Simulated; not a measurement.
Consider the formal exchange of groups at a C–O bond: `CCC(=O)OC` + `O[SiH]([SiH3])Cl` → `C[Si](O)([SiH3])Cl` + `CCC(=O)O`.

Isolated molecules relaxed with PBE0-D4/def2-TZVP; ΔE leaves out vibrations. CBS: MP2 limit from def2 TZ/QZ plus the TZ coupled-cluster correction, frozen cores. DFT in def2-TZVPP. HSE06 is defined as in plane-wave codes. Each species was taken in one conformer, which may not be the lowest.

CCSD(T)/CBS gives -96.0 kJ/mol.

(1) Another level gave -96.2 kJ/mol. Which?
A. RPA@PBE/def2-TZVPP
B. CAM-B3LYP-D4/def2-TZVPP
C. HSE06/def2-TZVPP
D. MP2/def2-TZVPP

Largest T1 diagnostic among the species: 0.014.

## Answers

(1) C. HSE06 -96.2, CAM-B3LYP-D4 -90.6, RPA@PBE/def2-TZVPP -83.9, MP2/def2-TZVPP -100.2 kJ/mol.

Leaving LDA and LC-ωPBE aside and taking each functional with its dispersion term where it has one, the values, not all of them listed here, spread over 8.8 kJ/mol, from r2SCAN0-D4 to BLYP-D4. In def2-TZVPP, CCSD(T) changes the Hartree–Fock value by −12.3 kJ/mol (the triples alone add −0.7 kJ/mol) and MP2 changes it by −19.1 kJ/mol. The D4 term adds −4.2 kJ/mol with B3LYP and −2.3 kJ/mol with PBE0; it sums over pairs of atoms, weighted by their polarisabilities, and B3LYP, whose exchange is more repulsive, gets the larger term.

B3LYP here is the variant with VWN-RPA as its local correlation; programs differ in this.

CCSD(T)/CBS has its own doubt, a few kJ/mol and more with outer-core shells, so smaller differences from it don't rank the levels.

Wall-clock times of runs on species here (9 to 14 atoms): BLYP-D4/def2-TZVPP single point (4 runs), 1.6 to 3.9 s each on 2 to 4 threads; PBE0-D4/def2-TZVP vibrational analysis (4 runs), 1.8 to 3.6 min each on 2 to 4 threads, plus one NVIDIA H100 GPU for one of the runs. The processor was Arm Neoverse V1 (where recorded). Some hosts and some GPUs were shared, so the times are rough. The program was a development build.
